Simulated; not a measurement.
Input (CCSD(T)/def2-SVPD):

Input:
```yaml
crystal:
  periodic: [false, false, false]
  atoms:
    - {symbol: Li, position_ang: [-0.00000000, -0.00000000, -1.71438741]}
    - {symbol: Cl, position_ang: [0.00000000, 0.00000000, 0.30253895]}
basis:
  gaussian:
    orbitals: def2-SVPD
magnetization: {spin_polarized: false}
correlation: {method: ccsd_t, electrons: outside_noble_gas}
output: {forces: true}
```

Output:

```
Functional definition: HF
integrals: 0.01 GiB planned
412 factors; integrals over basis functions are off by at most 2.6e-4 eV
mean field: 0.07 GiB planned
mean field evaluation 1: about -12703.9341 eV, gradient 1.6e1 eV
mean field evaluation 2: about -12703.9342 eV, gradient 1.6e1 eV
mean field evaluation 4: about -12704.7305 eV, gradient 4.8e-1 eV
mean field evaluation 8: about -12704.7328 eV, gradient 4.5e-4 eV
mean field evaluation 16: about -12704.7328 eV, gradient 4.1e-6 eV
mean field -12704.73275669 eV, -466.8903172311 hartree, gradient 4.1e-6 eV, S^2 0.000000; 0 other end points of the search recorded, 0 dependent functions left out
6 core orbitals not correlated
reference -12704.73275669 eV, -466.8903172311 hartree; 4, 4 occupied and 29, 29 virtual orbitals, 412 factors
densities: 0.07 GiB planned
second order -4.21689908 eV of doubles, -0.00000000 eV of singles
coupled cluster: 0.06 GiB planned
cycle   1  -4.46836229 eV  change   -2.5e-1 eV  update   3.6e-2
cycle   2  -4.53259354 eV  change   -6.4e-2 eV  update   1.0e-2
cycle   3  -4.54328436 eV  change   -1.1e-2 eV  update   4.6e-3
cycle   4  -4.54277183 eV  change    5.1e-4 eV  update   1.2e-3
cycle   5  -4.54232792 eV  change    4.4e-4 eV  update   4.3e-4
cycle   6  -4.54223586 eV  change    9.2e-5 eV  update   1.5e-4
cycle   7  -4.54226911 eV  change   -3.3e-5 eV  update   3.9e-5
cycle   8  -4.54227952 eV  change   -1.0e-5 eV  update   1.5e-5
cycle   9  -4.54227871 eV  change    8.1e-7 eV  update   4.6e-6
perturbative correction -0.10132691 eV, -0.0037236953 hartree
the calculation of the forces begins
Total energy: -12709.37636231 eV, -467.0609665902 hartree
Atom 0 at    -0.000000    -0.000000    -1.714387 Å, force     0.000000    -0.000000    -0.533213 eV/Å
Atom 1 at     0.000000     0.000000     0.302539 Å, force    -0.000000    -0.000000     0.533213 eV/Å
Dipole moment:    -0.000000     0.000000    -1.502312 e Å
```
